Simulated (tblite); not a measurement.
Compound: C₅H₁₃P₃.
Cartesian coordinates in Å at the GFN2-xTB level; atoms count from 1:
```xyz
21
C5H13P3 angstrom
C     -1.774   -1.962   -0.216
C     -1.589   -0.719    0.208
C     -2.694    0.294    0.242
P     -0.021   -0.164    0.983
C      0.271    1.439    0.085
P      1.883    1.972    0.840
C      1.208   -1.142   -0.011
P      2.833   -0.275   -0.226
H     -0.992   -2.702   -0.207
H     -2.730   -2.290   -0.593
H     -3.662   -0.183    0.099
H     -2.557    1.036   -0.545
H     -2.695    0.815    1.200
H     -0.514    2.165    0.293
H      0.368    1.274   -0.992
H      2.315    2.790   -0.199
H      1.357    3.063    1.557
H      0.803   -1.311   -1.016
H      1.376   -2.110    0.471
H      3.435   -1.395   -0.837
H      3.371   -0.576    1.019
```

Computed values, GFN2-xTB/tblite, gas phase, harmonic and unscaled. Errors from tens to a few hundred cm⁻¹ against measured bands are possible. Modes of hydrogen on phosphorus can be 10 to 20 % off. One conformer, not necessarily the lowest.

Harmonic wavenumbers (cm⁻¹): 36.9, 88.3, 91.6, 127.7, 168.2, 184.5, 199.0, 225.4, 273.3, 302.7, 310.8, 371.8, 439.7, 451.7, 628.6, 646.8, 673.4, 677.2, 685.1, 713.8, 750.2, 773.1, 842.8, 869.1, 877.5, 888.5, 899.5, 943.5, 997.7, 1005.9, 1032.5, 1052.1, 1081.4, 1114.1, 1127.0, 1135.4, 1189.1, 1369.3, 1390.8, 1398.0, 1414.9, 1475.5, 1481.2, 1675.1, 2172.7, 2194.4, 2314.0, 2337.7, 2886.7, 2913.4, 2923.5, 2972.1, 2989.6, 3002.0, 3028.6, 3083.6, 3117.2.

A = 1896, B = 808.2, C = 610.3 MHz; mass 166.023 u (most abundant isotopes); point group C1, symmetry number 1.

Problem. What is the zero-point energy?

Solution. ½Σν̃ = 35008 cm⁻¹ = 418.79 kJ/mol.

Problem. Give the ideal-gas entropy at 350 K and 1 bar in the rigid-rotor, harmonic-oscillator model (classical rotation).

Solution. Translation 175.95, rotation 128.44, vibration 176.73: S = 481.1 J/(mol K).

Problem. And Cp and H(350 K) − H(0)?

Solution. Cp = 216.39 J/(mol K), of which vibrations give 183.14 (their classical limit is 57 R = 473.9); H(350 K) − H(0) = 44.27 kJ/mol without the zero-point energy, 32.63 from vibrations.

Problem. What must be added to the electronic energy to get the Gibbs energy at 350 K and 1 bar?

Solution. ZPE + [H(350 K) − H(0)] − T·S = 418.79 + 44.27 − 168.39 = 294.67 kJ/mol.

Problem. Which modes carry the vibrational entropy at 350 K?

Solution. 36.9 cm⁻¹: 24.00; 88.3 cm⁻¹: 16.79; 91.6 cm⁻¹: 16.48; 127.7 cm⁻¹: 13.77; 168.2 cm⁻¹: 11.55; 184.5 cm⁻¹: 10.81 J/(mol K); the other 51 give 83.34 together.

Problem. Blend soft modes into free rotors: weight 1/[1 + (100 cm⁻¹/ν̃)⁴] for the oscillator and the rest for a rotor with moment μB/(μ + B), μ = h/(8π²ν), B = 10⁻⁴⁴ kg m². What vibrational entropy results?

Solution. 164.55 J/(mol K) in place of 176.73, which changes −T·S at 350 K by +4.27 kJ/mol.

Hindered rotation and anharmonicity are outside this model. Other conformers, if any are populated, would add a mixing term that is left out. The structure is chiral; the term R ln 2 for an equal mix with its mirror image is left out.
